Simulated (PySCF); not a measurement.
## C₆ coefficients of unlike pairs at UHF

Calculated with PySCF 2.14 from the dipole response of each species, C₆(A,B) = (3/π) ∫ α_A(iu) α_B(iu) du, in atomic units, from isotropic polarisabilities. For ions this is the dispersion term alone; charge-induced terms of lower order in 1/R come first.

| species | configuration | basis | relativity | α (bohr³) | C₆ (like pair) |
| --- | --- | --- | --- | --- | --- |
| At³⁺ | [Xe] 4f14 5d10 6s2 6p2 (3P) | aug-cc-pwCVTZ-DK3 (11s10p8d5f1g) | spin-free X2C | 11.53 | 80.50 |
| Mo⁺ | [Kr] 4d5 (6S) | x2c-TZVPPall with one added diffuse shell each of s, p, d, f type (9s7p7d3f1g) | spin-free X2C | 18.02 | 114.9 |
| Co⁺ | [Ar] 3d8 (3F) | aug-cc-pVTZ (8s7p5d3f2g) | none | 6.218 | 20.54 |
| B⁺ | [He] 2s2 (1S) | dyall-acv3z (15s9p4d2f) | spin-free X2C | 11.37 | 31.65 |

(1) Estimate C₆ for Co⁺ with Mo⁺.

No spin-orbit coupling is included, so At³⁺, close to jj coupling, stand for model states.

The other pairs:

```json
{"pair": "B⁺, At³⁺", "C₆": "45.57"}
{"pair": "B⁺, Co⁺", "C₆": "22.91"}
{"pair": "Co⁺, At³⁺", "C₆": "40.55"}
{"pair": "B⁺, Mo⁺", "C₆": "58.13"}
{"pair": "Mo⁺, At³⁺", "C₆": "94.59"}
```

Results:

(1) The integral gives 47.65. The combination rule 2 C_A C_B / (C_A α_B/α_A + C_B α_A/α_B) gives 47.60 and the geometric mean 48.58.
